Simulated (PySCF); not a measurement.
HIOZn (SMILES [OH][Zn][I]), singlet, geometry from GFN2-xTB (such geometries of metal compounds can be far from the true shape) (core potentials on I).

Input for PySCF:
```python
from pyscf import gto, scf, dft, solvent

mol = gto.Mole()
mol.atom = '''
    Zn    0.04636425   -0.71481377    1.03301549
    I    -0.06799815    0.81204645   -0.84187813
    O     0.24390892   -2.35125016    1.42013560
    H     0.26170305   -2.78404751    2.26799131
'''
mol.basis = 'def2-svp'
mol.ecp = {'I': 'def2-svp'}
mol.verbose = 4
mol.build()

mf = dft.RKS(mol)
mf.xc = 'pbe'
mf = mf.PCM()
mf.with_solvent.method = 'IEF-PCM'
mf.with_solvent.eps = 2.3741
mf.kernel()
```

Question: Estimate the Mulliken (on the basis functions themselves) charges in atom order that PBE/def2-SVP, IEF-PCM(toluene) (PySCF) returns for this input.

Answer: Zn1 0.65, I2 -0.30, O3 -0.52, H4 0.18

Question: What is the computed number of basis functions (PBE/def2-SVP, IEF-PCM(toluene))?

Answer: 76
